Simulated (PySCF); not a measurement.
C$_{4}$H$_{14}$B$_{2}$, singlet, geometry from GFN2-xTB, atoms displaced at random by about 0.03 Å a coordinate; R2SCAN/STO-3G, gradient in PySCF.

Input for PySCF:
```python
from pyscf import gto, scf, dft

mol = gto.M(
    atom='''
B     0.93077483   -0.02620664   -0.02952216
B    -0.93421733    0.02386784   -0.04402238
H     0.03337526    0.96085938   -0.01778414
C     1.76643276    0.03125093    1.33295571
H     2.40440341   -0.87648475    1.47188214
H     1.19354926   -0.01617165    2.28349194
H     2.39395738    0.91063860    1.40951158
C     1.76099853   -0.03035474   -1.31157181
H     2.42633543   -0.90983262   -1.45049162
H     2.37778151    0.82455617   -1.45512228
H     1.18520322   -0.03634326   -2.27646428
H     0.02889016   -0.99208009   -0.02603720
C    -1.78558569    0.03325301    1.39590344
H    -2.45098587   -0.79889491    1.40579277
H    -2.35471924    0.88671006    1.42062008
H    -1.14863477    0.07979500    2.25706910
C    -1.77948042    0.02832343   -1.38528127
H    -2.45382107   -0.90125995   -1.39219869
H    -1.09746051    0.00504737   -2.23769881
H    -2.39037754    0.92722030   -1.38000746
''',
    basis='sto-3g',
    verbose=3,
)

mf = dft.RKS(mol)
mf.xc = 'r2scan'
mf.grids.level = 0
mf.kernel()
g = mf.nuc_grad_method()
g.grid_response = False
grad = g.kernel()
```

Task: Predict the main parts of the log of this PySCF run.

Result: 
```
converged SCF energy = -207.907980770164
--------------- RKS gradients ---------------
         x                y                z
0 B     0.0157837011    -0.0007202942    -0.0377130156
1 B     0.0008047928     0.0078269684    -0.0418773468
2 H     0.0050394206    -0.0021741650     0.0020662356
3 C     0.0104166901     0.0353662722    -0.0334066596
4 H    -0.0005839274    -0.0126429555     0.0154066455
5 H     0.0073932722    -0.0089946302     0.0115052711
6 H    -0.0101760906    -0.0096632997     0.0049497795
7 C     0.0027828313     0.0304323401     0.0826751609
8 H     0.0040881958    -0.0051734678    -0.0140561875
9 H    -0.0216282989    -0.0269340163    -0.0096836648
10 H     0.0019784664     0.0016887426    -0.0179629990
11 H     0.0085869602    -0.0049772340    -0.0010264852
12 C    -0.0673845220     0.0256784434     0.0528680999
13 H     0.0133450777     0.0241175650    -0.0060425585
14 H     0.0414760716    -0.0582175235     0.0017038520
15 H    -0.0110945139     0.0092313721    -0.0177274238
16 C    -0.0016666657     0.0386572301    -0.0129985657
17 H    -0.0186922433    -0.0307772498     0.0035055482
18 H     0.0068191444    -0.0014118160     0.0115776402
19 H     0.0085703215    -0.0062336489     0.0069194180
----------------------------------------------
```
